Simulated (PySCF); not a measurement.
# Electron correlation in Rn⁶⁹⁺ (radon, charge +69)

[Ne] 3s2 3p5, 2P determinant. Calculation: PySCF 2.14, in an even-tempered Gaussian basis (16 s from 21 bohr⁻², ratio 2.5; 10 p from 28 bohr⁻², ratio 2.5; 4 d from 110 bohr⁻², ratio 2.7; 4 f from 170 bohr⁻², ratio 2.7); the non-relativistic Hamiltonian (point nucleus). Frozen: 1s2; 15 electrons correlated; the 17 highest virtual orbitals of each spin left out.

| level | correlation energy (mhartree) |
| --- | --- |
| CCSD | -624.54 |
| (T) | -0.73 |
| CCSD(T) | -625.27 |

Diagnostics: T1 = 0.00034, D1 = 0.0017, largest double amplitude 0.018.

Q: Is a single reference adequate?

A: Yes, within this model without spin-orbit coupling: T1 lies below 0.03 and no double amplitude reaches 0.07.

At this charge a non-relativistic calculation is a model, useful for the Z dependence of the correlation energy.
